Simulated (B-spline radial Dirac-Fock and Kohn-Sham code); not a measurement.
## Ra⁷²⁺: scattering cross sections and density moments

System: the Ra⁷²⁺ ion, configuration [Ne] 3s2 3p4.

The computed values come from a radial finite-basis atomic code: relativistic Hartree-Fock (Dirac-Fock) wave functions, averaged over the configuration.

- Sum of ⟨r⟩: 1.360 bohr
- Sum of ⟨r²⟩: 0.1817 bohr²
- Sum of ⟨1/r⟩: 491.29 per bohr
- Langevin diamagnetic susceptibility: -0.144 × 10⁻⁶ cm³/mol
- Lamb shielding (α²/3)Σ⟨1/r⟩: 8721 ppm

Coherent scattering is the Thomson cross section weighted by f₀², without anomalous dispersion; incoherent scattering is Klein-Nishina weighted by S. The Lamb formula is the non-relativistic shielding expression. Electron correlation is left out. A dash stands where the photon energy is too low for the impulse approximation behind that column.

| hν (keV) | coherent (b) | incoherent (b) | incoherent per electron (b) |
| --- | --- | --- | --- |
| 1 | 170.2 | – | – |
| 10 | 161.5 | – | – |
| 17.4793 | 145.9 | – | – |
| 20 | 139.7 | – | – |
| 30 | 114.4 | – | – |
| 50 | 75.10 | 3.026 | 0.189 |
| 200 | 12.12 | 4.836 | 0.302 |
| 1000 | 0.7006 | 3.231 | 0.202 |

Incoherent scattering overtakes coherent scattering between 200 and 1000 keV.
